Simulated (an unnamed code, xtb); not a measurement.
One start, two levels: tetrasilane (intended: SMILES [SiH3][SiH2][SiH2][SiH3]), every atom displaced at random, sigma 0.40 A.

```xyz
14

Si     1.0676     2.5186    -1.7933
Si    -1.0119     0.5546    -0.3735
Si    -1.0156    -1.1723     0.4994
Si     0.9785    -2.2960     1.2063
H      1.3936     4.0534    -1.1482
H      1.8945     2.0026     0.2830
H      1.2952     1.6200    -2.5176
H     -2.6805     1.3680    -1.3152
H     -1.4976     1.8021     1.0524
H     -0.7349    -1.7191    -0.9981
H     -2.0367    -2.0156     0.2899
H      0.4173    -0.7912     3.3662
H      0.2319    -4.0755     0.8018
H      1.6985    -1.8499     0.6469
```
Charge 0, spin multiplicity 1.

With GFN2-xTB (xtb) the first stationary point (very flat minimum (lowest mode 16 cm⁻¹; its symmetry is not resolved)) lies 2176.2 kJ/mol below the start; the intended bonds are there; point group C2.

Q: What does PBE0/def2-TZVP, restricted as run in the unnamed code give from the same start?

A: The same connectivity: the first stationary point (minimum) lies 2103.5 kJ/mol below the start; the intended bonds are there; point group C2.
Bonds (Å): Si1–Si2 2.341, Si1–H5 1.488, Si1–H6 1.488, Si1–H7 1.488, Si2–Si3 2.343, Si2–H8 1.491, Si2–H9 1.490, Si3–Si4 2.341, Si3–H10 1.491, Si3–H11 1.491, Si4–H12 1.488, Si4–H13 1.488, Si4–H14 1.488; angles (°): Si2–Si1–H5 110.8, Si2–Si1–H6 110.1, Si2–Si1–H7 110.0, H5–Si1–H6 108.7, H5–Si1–H7 108.7, H6–Si1–H7 108.5, Si1–Si2–Si3 111.5, Si1–Si2–H8 109.3, Si1–Si2–H9 109.2, Si3–Si2–H8 109.7, Si3–Si2–H9 109.1, H8–Si2–H9 107.9, Si2–Si3–Si4 111.5, Si2–Si3–H10 109.1 (the first ones only).  Bonds are judged by distance (1.2 times the sum of covalent radii, 1.32 for bridging hydrogen, 1.5 where pieces are held stiffly; atoms across a flat four-ring of two O, N, S or halogen bridges, and doubly bridged s-block atoms, are not joined).
